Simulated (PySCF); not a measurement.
C2H9NSi2

The system: C2H9NSi2, a small molecule; neutral, singlet. The structure, one conformer, was relaxed in the gas phase by PBE0-D3(BJ)/def2-SVP. No frequency run checks that it is a minimum.

SMILES: C=CN([SiH3])[SiH3]

```xyz
14

Si    1.462    0.452   -0.654
N    -0.207    0.193   -0.148
Si   -1.537    1.273   -0.557
C    -0.508   -0.897    0.677
C     0.352   -1.787    1.191
H     1.974   -0.742   -1.390
H     2.351    0.695    0.523
H     1.462    1.648   -1.542
H    -2.040    2.002    0.648
H    -2.672    0.479   -1.119
H    -1.041    2.252   -1.564
H    -1.576   -1.015    0.905
H     1.432   -1.744    1.021
H    -0.021   -2.602    1.811
```
(Å; atoms numbered from 1)

Shieldings: GIAO PBE0/pcSseg-2. Shifts are against computed references at the same level: C TMS (σ 184.1 ppm), H TMS (σ 31.24 ppm), Si TMS (σ 341.3 ppm). Core levels by delta-SCF with SCAN, pcX-2 on the ionised atom and pcseg-1 elsewhere, spin-free X2C (2p3/2 is the spin-free 2p value less a third of a first-order spin-orbit splitting); from the vacuum level, for chosen atoms.

Give the shieldings and core levels atom by atom.


```json
{"atoms": "Si1", "bonded to": "1 N + 3 H", "σ (ppm)": "395.6", "δ (ppm)": "-54.3", "core level (eV)": "2p3/2 107.17"}
{"atoms": "N2", "bonded to": "1 C + 2 Si", "σ (ppm)": "202.5", "δ (ppm)": "-", "core level (eV)": "1s 404.47"}
{"atoms": "Si3", "bonded to": "1 N + 3 H", "σ (ppm)": "383.1", "δ (ppm)": "-41.8", "core level (eV)": "2p3/2 107.22"}
{"atoms": "C4", "bonded to": "1 C + 1 N + 1 H", "σ (ppm)": "32.1", "δ (ppm)": "152.0", "core level (eV)": "-"}
{"atoms": "C5", "bonded to": "1 C + 2 H", "σ (ppm)": "85.2", "δ (ppm)": "98.9", "core level (eV)": "1s 289.60"}
{"atoms": "H6 H7 H8", "bonded to": "1 Si", "σ (ppm)": "26.55", "δ (ppm)": "4.70", "core level (eV)": "-"}
{"atoms": "H9 H10 H11", "bonded to": "1 Si", "σ (ppm)": "26.44", "δ (ppm)": "4.81", "core level (eV)": "-"}
{"atoms": "H12", "bonded to": "1 C", "σ (ppm)": "24.66", "δ (ppm)": "6.59", "core level (eV)": "-"}
{"atoms": "H13", "bonded to": "1 C", "σ (ppm)": "26.90", "δ (ppm)": "4.34", "core level (eV)": "-"}
{"atoms": "H14", "bonded to": "1 C", "σ (ppm)": "26.82", "δ (ppm)": "4.42", "core level (eV)": "-"}
```

Values are those of this one static structure, with the three H of a rotating XH3 group averaged; atoms that internal rotation interchanges would show their mean in an NMR spectrum.

Core levels of C4 are left out, their hole states being strongly spin-contaminated.

By CAM-B3LYP/def2-SVPD (TDDFT singlets, Tamm-Dancoff triplets, ionisation by delta-SCF), where does absorption start, and what does vertical ionisation take?

The lowest singlet lies at 5.69 eV (f 0.002), the strongest of the first 6 at 6.03 eV (f 0.235), the lowest triplet at 4.01 eV; vertical ionisation takes 8.35 eV.

Timing: 3 timed runs behind this (inputs of 14 atoms) took 41 to 48 s of wall time each, on one thread of Arm Neoverse V1. For example: TDDFT CAM-B3LYP/def2-SVPD, 45 s; PBE0/pcSseg-2 NMR shielding, 48 s. Each time covers all that its run computed. The hosts were shared with other jobs, which can slow a run.
